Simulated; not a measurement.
H₆Al₂O₄, singlet, at the geometry of the source list; B3LYP5/cc-pVDZ.

Input for the program:
Input:
```yaml
crystal:
  periodic: [false, false, false]
  atoms:
    - {symbol: Al, position_ang: [1.26630000, -0.06190000, -0.02220000]}
    - {symbol: Al, position_ang: [-1.27150000, 0.06080000, 0.02700000]}
    - {symbol: H, position_ang: [-0.05730000, 1.22750000, 0.02390000]}
    - {symbol: O, position_ang: [2.01580000, -0.00290000, 1.43080000]}
    - {symbol: H, position_ang: [2.37770000, 0.03930000, 2.30090000]}
    - {symbol: O, position_ang: [1.95360000, 0.01740000, -1.50510000]}
    - {symbol: H, position_ang: [2.25900000, 0.03590000, -2.39800000]}
    - {symbol: H, position_ang: [0.05300000, -1.22380000, -0.00660000]}
    - {symbol: O, position_ang: [-1.97770000, -0.03540000, 1.49980000]}
    - {symbol: H, position_ang: [-2.26760000, -0.07650000, 2.39730000]}
    - {symbol: O, position_ang: [-2.01000000, 0.01600000, -1.43230000]}
    - {symbol: H, position_ang: [-2.34130000, 0.00360000, -2.31550000]}
basis:
  gaussian:
    orbitals: cc-pVDZ
hamiltonian:
  xc: b3lyp5
```

The log (banner, timings and long lists left out):

```
Functional definition: B3LYP5
1132 factors; integrals over basis functions are off by at most 1.3e-3 eV
mean field evaluation 1: about -21459.5242 eV, gradient 1.1e2 eV
mean field evaluation 2: about -21415.1779 eV, gradient 1.9e2 eV
mean field evaluation 4: about -21479.1740 eV, gradient 2.5e0 eV
mean field evaluation 8: about -21479.3477 eV, gradient 1.5e-1 eV
mean field evaluation 16: about -21479.3478 eV, gradient 1.9e-5 eV
mean field -21479.34778144 eV, -789.3514717432 hartree, gradient 1.9e-5 eV, S^2 0.000000; 0 other end points of the search recorded, 0 dependent functions left out
reference -21479.34807366 eV, -789.3514824819 hartree; 32, 32 occupied and 90, 90 virtual orbitals, 1132 factors
Total energy: -21479.34807366 eV, -789.3514824819 hartree
```
